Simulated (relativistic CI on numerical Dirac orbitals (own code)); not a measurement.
## Calculated levels, Ts⁵⁺

Computed by Dirac-Coulomb-Breit CI, orbitals from a KLI potential per configuration, model QED (radiative potential, 1s self-energy scaled to tabulated hydrogen-like ionisation energies up to Z = 110 and extrapolated), valence Slater integrals scaled by 0.85, P86 correlation energy added to each configuration (own radial code, finite nucleus).

Configuration list (outside the closed core [Rn] 5f14): 6d10.7s2, 6d10.7s.7p, 6d10.7s.7d, 6d9.7s2.6f, 6d9.7s2.7p, 6d10.7s.7f, 6d10.7s.6f, 6d10.7s.8s, 6d10.7s.8p, 6d10.7p2, 6d9.6f.7p2, 6d9.7p3, 6d10.6f2, 6d9.6f3, 6d9.6f2.7p, 6d10.6f.7p. Double excitations out of closed p, d and f shells are left out; levels of such configurations are missing from the list, as are those of other unlisted configurations, and high levels can miss mixing partners.

```tsv
No.	Configuration	Term	J	E (eV)	%	Landé g
1	6d10.7s2	1S	0	0.0000	99	
2	6d10.7s.7p	3P°	0	11.4248	99	
3	6d10.7s.7p	3P°	1	12.5310	74	1.372
4	6d9.7s2.7p	3P°	2	20.0425	53	1.317
5	6d9.7s2.7p	3F°	3	20.5615	46	1.107
6	6d10.7s.7p	3P°	2	24.7954	94	1.475
7	6d10.7s.7p	1P°	1	26.0294	60	1.089
8	6d9.7s2.7p	3F°	2	26.1110	75	0.772
9	6d9.7s2.7p	3D°	1	27.6815	43	0.901
10	6d10.7p2	3P	0	28.9829	71	
11	6d9.7s2.7p	3F°	4	33.2713	97	1.250
12	6d9.7s2.7p	1D°	2	33.7945	49	1.202
13	6d9.7s2.7p	1P°	1	34.0705	61	1.149
14	6d9.7s2.7p	3D°	3	34.2534	71	1.240
15	6d9.7s2.7p	3P°	0	38.9143	99	
16	6d10.7s.6f	3F°	3	39.0515	55	1.075
17	6d10.7s.6f	3F°	2	39.3899	84	0.731
18	6d10.7s.6f	3F°	4	39.6520	97	1.250
19	6d9.7s2.7p	3D°	1	39.6942	46	0.986
20	6d10.7s.8s	3S	1	39.7422	62	1.798
21	6d10.7p2	1D	2	39.8801	42	1.095
22	6d10.7s.6f	3F°	3	40.1122	42	1.075
23	6d9.7s2.7p	3D°	2	40.2466	45	1.001
24	6d10.7s.7d	3D	1	40.6058	50	1.120
25	6d10.7s.6f	1F°	3	40.7429	97	1.001
26	6d10.7s.8s	1S	0	40.8523	99	
27	6d10.7s.7d	3D	2	40.9234	87	1.157
28	6d10.7s.7d	3D	1	40.9429	48	1.084
29	6d10.7s.7d	3D	3	41.8272	100	1.334
30	6d10.7s.7d	1D	2	42.9753	52	1.102
31	6d10.7s.8p	3P°	0	44.8965	99	
32	6d10.7s.8p	3P°	1	44.9895	68	1.346
33	6d9.7s2.6f	3P°	0	47.1123	97	
34	6d9.7s2.6f	3P°	1	47.4789	80	1.313
35	6d9.7s2.6f	3P°	2	47.9536	49	1.327
36	6d9.7s2.6f	3H°	6	48.0920	99	1.167
37	6d9.7s2.6f	3H°	5	48.2615	54	1.021
38	6d9.7s2.6f	1D°	2	48.7110	39	0.909
39	6d9.7s2.6f	3D°	3	48.7743	48	1.188
40	6d9.7s2.6f	3F°	4	48.9837	65	1.177
41	6d10.7s.8p	3P°	2	49.0417	94	1.483
42	6d9.7s2.6f	1G°	4	49.0921	55	1.006
43	6d10.7s.8p	1P°	1	49.0937	63	1.157
44	6d9.7s2.6f	3G°	5	49.2358	82	1.166
45	6d9.7s2.6f	1F°	3	49.5361	51	1.011
46	6d9.7s2.6f	3D°	1	51.2001	75	0.700
47	6d10.7p2	3P	2	53.4965	58	1.281
48	6d9.7s2.6f	3P°	2	53.9434	47	1.288
49	6d10.6f.7p	3G	3	54.1063	73	0.825
50	6d9.7s2.6f	3H°	4	54.1424	81	0.838
51	6d9.7s2.6f	1H°	5	54.5105	42	1.046
52	6d9.7s2.6f	3F°	2	54.5558	43	0.790
53	6d10.7s.7f	3F°	3	54.7888	48	1.078
54	6d10.6f.7p	3D	3	54.8314	50	1.193
55	6d10.7s.7f	3F°	4	54.9797	74	1.203
56	6d10.6f.7p	3G	4	55.0392	46	1.090
57	6d10.7s.7f	3F°	2	55.0847	73	0.702
58	6d10.7s.7f	1F°	3	55.1698	29	0.997
59	6d10.7s.7f	1F°	3	55.2024	51	1.049
60	6d10.7p2	1S	0	55.2910	70	
61	6d9.7s2.6f	3G°	4	55.2981	32	1.125
62	6d9.7s2.6f	3G°	3	55.4192	39	0.926
63	6d10.6f.7p	3F	2	55.5335	47	0.901
64	6d9.7s2.6f	1P°	1	61.1973	87	0.986
65	6d9.7p3(2P°)	3F°	4	63.7735	50	1.266
66	6d9.7p3(4S°)	3D°	2	64.0640	37	1.210
67	6d9.7p3(2P°)	3P°	1	64.4000	33	1.142
68	6d9.7p3(2P°)	3D°	3	64.6000	48	1.255
69	6d10.6f.7p	1F	3	66.8391	49	0.961
70	6d10.6f.7p	3F	4	67.0942	61	1.171
```

Energies count from the lowest computed level; ° marks odd parity. Percentages are summed over parent terms; the parents shown are those of the largest component, closed shells are left out there.

The mean weight of the leading LS term, summed over parents, in these 70 levels is 64 %, and that of the leading jj configuration (from the same eigenvectors) 83 %, so jj coupling describes them better and the LS labels are nominal.

At this charge configurations can still be misplaced by up to about 7 % of their energy. Levels and lines within the n = 5 or 6 shells can be off by up to 10 % or somewhat more, and those that change n by about 2 %, since core polarisation is missing.

LS names give the leading component of a level, which can be under half, so a name can repeat, a term be missing and a line seem to break the LS rules.

Timing: the run behind this took 3.3 s (wall time) on one thread of Intel Xeon Platinum 8375C (Ice Lake). The host was shared with other jobs, which can slow a run.
